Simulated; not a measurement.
Two members of one family (Ln(OMe)3), computed with an electronic-structure code in the gas phase; def2 core potentials for Ce, Pr, no spin–orbit coupling. The two geometries come from different levels. HOMO and LUMO are taken over both spins. With an open 4f shell the SCF may have ended above the lowest state. The structures are stationary points that may keep the symmetry of their start.

First: Ce(OMe)3 (doublet, charge 0, PBE-D4/def2-SVP geometry).

```xyz
16

Ce    1.068   -0.648    0.445
O     1.727    0.920   -0.815
C     1.867    2.007   -1.672
H     2.387    1.729   -2.622
H     2.464    2.832   -1.209
H     0.881    2.448   -1.962
O    -0.179   -1.956   -0.647
C    -1.179   -2.602   -1.366
H    -0.962   -3.691   -1.495
H    -1.303   -2.177   -2.393
H    -2.176   -2.531   -0.863
O    -0.031    0.146    2.065
C    -0.935    0.746    2.935
H    -0.563    1.728    3.319
H    -1.141    0.107    3.831
H    -1.923    0.942    2.449
```

```csv
level,HOMO (eV),LUMO (eV),gap (eV)
PBE-D4/def2-SVP,-2.17,-1.83,0.34
PBE-D4/def2-TZVP,-2.41,-1.98,0.43
r2SCAN-D4/def2-TZVP,-2.56,-1.50,1.06
PBE0-D4/def2-SVP,-5.01,-1.10,3.91
PBE0-D4/def2-TZVP,-5.25,-1.20,4.06
```

Metal–donor distances: 3 × O 2.11 to 2.12 Å.

Second: Pr(OMe)3 (triplet, charge 0, r2SCAN-D4/def2-SVP geometry).

```xyz
16

Pr    0.332    1.186    0.420
O    -0.246    0.085    2.112
C    -0.605   -0.850    3.070
H    -1.479   -0.516    3.665
H     0.218   -1.047    3.788
H    -0.878   -1.825    2.618
O    -1.218    1.420   -0.975
C    -2.168    1.316   -1.979
H    -2.567    2.310   -2.272
H    -3.037    0.701   -1.667
H    -1.755    0.852   -2.898
O     1.909    0.179   -0.521
C     2.697   -0.747   -1.190
H     3.451   -1.208   -0.521
H     3.250   -0.283   -2.031
H     2.096   -1.574   -1.619
```

**Question.** What does the change do? Estimate second minus first.

**Answer.** 
```tsv
level	Δ HOMO (eV)	Δ LUMO (eV)	Δ gap (eV)
PBE-D4/def2-SVP	-0.86	-0.68	0.18
PBE-D4/def2-TZVP	-0.92	-0.80	0.12
r2SCAN-D4/def2-TZVP	-1.30	-1.00	0.30
PBE0-D4/def2-SVP	-1.33	-0.05	1.28
PBE0-D4/def2-TZVP	-1.34	-0.05	1.28
```

Metal–donor distances: 3 × O 2.09 to 2.10 Å.

Wall times with 16 atoms in the input: PBE-D4/def2-SVP single point (2 runs), 16 to 31 s each; PBE0-D4/def2-SVP single point (2 runs), 28 to 50 s each; PBE-D4/def2-TZVP single point (4 runs), 7 to 92 s each; PBE0-D4/def2-TZVP single point (3 runs), 14 s to 3.4 min each; r2SCAN-D4/def2-TZVP single point (2 runs), 70 s to 2.9 min each; PBE-D4/def2-SVP relaxation, 2.2 min; r2SCAN-D4/def2-SVP relaxation, 12 min. They ran on 4 threads of Intel Xeon Platinum 8375C or Intel Xeon at 2.7 GHz. The times give a sense of scale, and aren't a controlled comparison. The hosts were shared, so the times are rough. The program was a development build.
